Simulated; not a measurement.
## Molecular dynamics of C₅H₉NS

The input (input.yaml):

```yaml
crystal:
  periodic: [false, false, false]
  atoms:
    - { symbol: C, position_ang: [-2.52637, 1.562217, 0.643108] }
    - { symbol: C, position_ang: [-1.633583, 0.758664, 0.458499] }
    - { symbol: "N", position_ang: [-0.593056, -0.09964, 0.190446] }
    - { symbol: C, position_ang: [-0.913745, -1.470895, -0.280387] }
    - { symbol: C, position_ang: [0.60155, -0.032481, 1.09519] }
    - { symbol: S, position_ang: [2.070373, -0.687288, 0.259396] }
    - { symbol: C, position_ang: [2.022624, 0.495332, -1.111553] }
    - { symbol: H, position_ang: [-3.319356, 2.27631, 0.807996] }
    - { symbol: H, position_ang: [0.072908, -1.925221, -0.51272] }
    - { symbol: H, position_ang: [-1.43194, -2.080992, 0.489346] }
    - { symbol: H, position_ang: [-1.539501, -1.41575, -1.188819] }
    - { symbol: H, position_ang: [0.452009, -0.63568, 2.018383] }
    - { symbol: H, position_ang: [0.708933, 1.033669, 1.381094] }
    - { symbol: H, position_ang: [2.443672, 1.477775, -0.835819] }
    - { symbol: H, position_ang: [0.967266, 0.63033, -1.409513] }
    - { symbol: H, position_ang: [2.595317, 0.090949, -1.960348] }
basis:
  gaussian: { orbitals: STO-3G }
hamiltonian:
  xc: lda
md:
  timestep: 0.25
  n_steps: 300
  ensemble: nve
  temperature: 1000.0
  initial_velocities: maxwell_boltzmann
  seed: 589899
  masses: [{ species: H, mass: 2.014 }]
```

Launched with:

```bash
$ dft run input.yaml --threads 1 --pin off --max-ram 2048MiB --backend cpu --events-out ev --progress --plain --runs-dir out
```

It starts from a relaxed structure.

Output, in part (step lines, the closing report, with atoms numbered from 0):

```
md step     0: t =     0.00 fs  T =  1000.0 K  F+E_penalty+E_count = -17349.98327719 eV  E_kin = 1.809640 eV  conserved = -17348.17363720 eV  (25 SCF iters)
md step     1: t =     0.25 fs  T =   995.2 K  F+E_penalty+E_count = -17349.97463184 eV  E_kin = 1.800985 eV  conserved = -17348.17364722 eV  (27 SCF iters)
md step     2: t =     0.50 fs  T =   980.7 K  F+E_penalty+E_count = -17349.94837373 eV  E_kin = 1.774769 eV  conserved = -17348.17360487 eV  (28 SCF iters)
md step     3: t =     0.75 fs  T =   957.0 K  F+E_penalty+E_count = -17349.90531610 eV  E_kin = 1.731809 eV  conserved = -17348.17350751 eV  (28 SCF iters)
md step     4: t =     1.00 fs  T =   924.9 K  F+E_penalty+E_count = -17349.84713745 eV  E_kin = 1.673781 eV  conserved = -17348.17335630 eV  (28 SCF iters)
md step     5: t =     1.25 fs  T =   885.9 K  F+E_penalty+E_count = -17349.77635654 eV  E_kin = 1.603200 eV  conserved = -17348.17315668 eV  (28 SCF iters)
md step     6: t =     1.50 fs  T =   841.8 K  F+E_penalty+E_count = -17349.69623838 eV  E_kin = 1.523319 eV  conserved = -17348.17291911 eV  (28 SCF iters)
md step     7: t =     1.75 fs  T =   794.6 K  F+E_penalty+E_count = -17349.61062325 eV  E_kin = 1.437964 eV  conserved = -17348.17265892 eV  (28 SCF iters)
[... lines left out ...]
md step   297: t =    74.25 fs  T =   559.5 K  F+E_penalty+E_count = -17349.18521333 eV  E_kin = 1.012436 eV  conserved = -17348.17277777 eV  (22 SCF iters)
md step   298: t =    74.50 fs  T =   549.0 K  F+E_penalty+E_count = -17349.16623356 eV  E_kin = 0.993455 eV  conserved = -17348.17277883 eV  (22 SCF iters)
md step   299: t =    74.75 fs  T =   535.9 K  F+E_penalty+E_count = -17349.14255386 eV  E_kin = 0.969788 eV  conserved = -17348.17276558 eV  (22 SCF iters)
md step   300: t =    75.00 fs  T =   520.3 K  F+E_penalty+E_count = -17349.11435872 eV  E_kin = 0.941621 eV  conserved = -17348.17273738 eV  (26 SCF iters)
Total energy: -17349.11438698 eV, -637.5681940692 hartree
Atom 0 at    -2.611155     1.400341     0.760339 Å, force     1.544733    -0.735084    -0.320904 eV/Å
Atom 1 at    -1.614921     0.760474     0.447758 Å, force    -1.341066     0.741600     0.509874 eV/Å
Atom 2 at    -0.570777    -0.059014     0.184234 Å, force     0.130696    -1.099215    -0.211273 eV/Å
Atom 3 at    -0.922509    -1.389999    -0.386290 Å, force     1.570160    -1.066075     0.728795 eV/Å
Atom 4 at     0.573580    -0.030306     1.119386 Å, force     0.305329    -0.185228     0.479384 eV/Å
Atom 5 at     2.098454    -0.585130     0.295791 Å, force     0.036805    -2.278481     2.831352 eV/Å
Atom 6 at     1.997442     0.329362    -1.170899 Å, force     0.025971     0.980116    -0.855321 eV/Å
Atom 7 at    -3.275253     2.218139     0.840036 Å, force    -1.004748     0.775660     0.094112 eV/Å
Atom 8 at    -0.010543    -2.070567    -0.269692 Å, force    -0.948451     0.849414     0.310606 eV/Å
Atom 9 at    -1.819221    -1.839566     0.098748 Å, force     0.225458     0.097874    -0.257684 eV/Å
Atom 10 at    -1.022018    -1.294526    -1.458612 Å, force    -0.741342     0.130137    -1.051365 eV/Å
Atom 11 at     0.433694    -0.593768     2.080343 Å, force     0.006814    -0.532663    -0.627553 eV/Å
Atom 12 at     0.592278     0.996571     1.482554 Å, force     0.375553     1.089435    -0.132739 eV/Å
Atom 13 at     3.005926     0.629722    -1.364534 Å, force     1.343188     1.024178    -0.229179 eV/Å
Atom 14 at     1.406577     1.222469    -0.866613 Å, force    -0.198926    -0.361353    -1.601093 eV/Å
Atom 15 at     1.799507    -0.276855    -2.082657 Å, force    -1.330173     0.569686     0.332987 eV/Å
Dipole moment:     0.182716    -0.114025    -0.065783 e Å
```

The steps, from the saved trajectory:

```
time (fs)  T (K)  potential energy less start (eV)  conserved less start (meV/atom)
      0.0   1000                             0.000                             0.00
      2.5    658                             0.621                             0.11
      5.0    551                             0.814                             0.05
      7.5    383                             1.117                             0.08
     10.0    266                             1.330                             0.11
     12.5    584                             0.754                             0.04
     15.0    630                             0.671                             0.05
     17.5    519                             0.873                             0.09
     20.0    555                             0.807                             0.05
     22.5    407                             1.074                             0.09
     25.0    477                             0.947                             0.08
     27.5    658                             0.619                             0.04
     30.0    502                             0.903                             0.08
     32.5    433                             1.027                             0.07
     35.0    389                             1.107                             0.07
     37.5    400                             1.087                             0.10
     40.0    671                             0.596                             0.05
     42.5    683                             0.575                             0.06
     45.0    547                             0.822                             0.08
     47.5    431                             1.030                             0.05
     50.0    205                             1.440                             0.11
     52.5    361                             1.158                             0.07
     55.0    527                             0.857                             0.06
     57.5    565                             0.788                             0.07
     60.0    571                             0.777                             0.05
     62.5    371                             1.139                             0.08
     65.0    302                             1.264                             0.09
     67.5    435                             1.023                             0.07
     70.0    537                             0.839                             0.07
     72.5    573                             0.773                             0.07
     75.0    520                             0.869                             0.06
```

All steps were run. The conserved energy stayed within 0.12 meV per atom of its start (net change 0.056 meV per atom), so the integration is sound. The temperature averaged 0.48 of the 1000 K drawn at the start: a run that starts near a minimum puts about half its kinetic energy into the potential. A run of 0.075 ps of so small a system gives no equilibrium averages. Limits of this set-up: minimal basis.

The same pairs are bonded in the first frame and the last. Pairs count as bonded within 1.25 times the sum of covalent radii (0.12 Å more for H–H).

Last frame:

```xyz
16
Properties=species:S:1:pos:R:3
C -2.611 1.400 0.760
C -1.615 0.760 0.448
N -0.571 -0.059 0.184
C -0.922 -1.390 -0.386
C 0.574 -0.030 1.119
S 2.099 -0.585 0.296
C 1.997 0.329 -1.171
H -3.275 2.218 0.840
H -0.011 -2.071 -0.270
H -1.819 -1.840 0.099
H -1.022 -1.294 -1.459
H 0.434 -0.594 2.080
H 0.592 0.997 1.483
H 3.006 0.630 -1.365
H 1.407 1.222 -0.867
H 1.800 -0.277 -2.083
```

Time of the run: 17 min on 1 CPU thread of a shared host.
